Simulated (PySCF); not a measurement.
These compounds are isomers of formula C5H10Si2.

A. `C=C1C=CC[Si@H]1[SiH3]`
B. `[SiH2]1C(C#CC)[SiH2]C1`
C. SMILES [SiH3]CC1=CC=C[SiH2]1

Spectrum 1. ¹H NMR (500 MHz, computed): δ 5.05 (m, 2H), 4.85 (m, 2H), 2.28 (m, 1H), 1.97 (s, 3H), 0.58 (m, 1H), 0.54 (m, 1H). ¹³C{¹H} NMR (computed): δ 84.7 (C), 80.6 (C), 6.6 (CH), 5.4 (CH3), -7.8 (CH2).

Spectrum 2. ¹H NMR (500 MHz, computed): δ 7.22 (m, 1H), 6.86 (d, 1H), 5.92 (m, 1H), 4.59 (m, 2H), 3.89 (t, 3H), 2.28 (q, 2H). ¹³C{¹H} NMR (computed): δ 157.9 (CH), 153.7 (C), 148.2 (CH), 129.0 (CH), 20.2 (CH2).

Spectrum 3. ¹H NMR (500 MHz, computed): δ 6.58 (d, 1H), 6.41 (m, 1H), 6.19 (br s, 1H), 5.68 (br s, 1H), 4.74 (m, 1H), 3.44 (d, 3H), 2.12 (m, 1H), 1.88 (m, 1H). ¹³C{¹H} NMR (computed): δ 157.1 (C), 147.4 (CH), 146.6 (CH), 130.4 (CH2), 20.4 (CH2).

Calculated, not measured (PySCF): σ from GIAO-PBE0/pcSseg-1, coordinates at the GFN2-xTB level. Non-relativistic, one computed conformer, isolated molecule, averaged over atoms made equivalent by symmetry, fast rotation or ring inversion.

Referencing at the same level of theory: ¹H (31.72 ppm) and ¹³C (186.93 ppm) against TMS. Where no couplings were computed, multiplicities follow the n + 1 count of equivalent neighbours, and m marks all less simple cases (inequivalent or close neighbours, rings, F or P nearby). Shifts are as computed. Against solution values, carbons near 30 ppm lie about +3 ppm off and those near 130 ppm about +5 ppm. Of 1211 compounds with measured shifts, 218 miss one by over three times the rms of a fit or turn the order of signals round; such compounds aren't used in these exercises.

Match each spectrum to its structure.

## Answers

1–B, 2–C, 3–A.

- Spectrum 1 (B): 5 ¹³C signals; δC 84.7 is an alkyne carbon; δC 80.6 is an alkyne carbon.
- Spectrum 2 (C): 5 ¹³C signals; δC 157.9 is an alkene CH; δC 153.7 is a fully substituted alkene carbon.
- Spectrum 3 (A): 5 ¹³C signals; δC 157.1 is a fully substituted alkene carbon; δC 147.4 is an alkene CH.

Timing: 3 timed runs behind this (PBE0/pcSseg-1 NMR shielding; inputs of 17 atoms) took 26 to 48 s of wall time each, on one thread of Arm Neoverse V2 (where recorded). Some hosts were shared, so the times are rough.
